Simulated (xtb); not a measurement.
xtb input:

```bash
xtb mol.xyz --gfn 1 --sp --chrg 0 --uhf 1
```
mol.xyz:
```
7

C      0.90505954     0.06510673    -0.18716427
C     -0.58490409     0.04558283    -0.07273974
Cl    -1.24849571     1.69712304    -0.17532404
Cl    -1.30564744    -0.94251567    -1.36991082
Cl    -1.06908074    -0.67085324     1.53350937
Cl     1.78371125     1.25939988     0.64947005
Cl     1.72651660    -1.38222091    -0.54601373
```

Question: Predict the final energy.

Answer: -25.41081 Eh (GFN1-xTB).
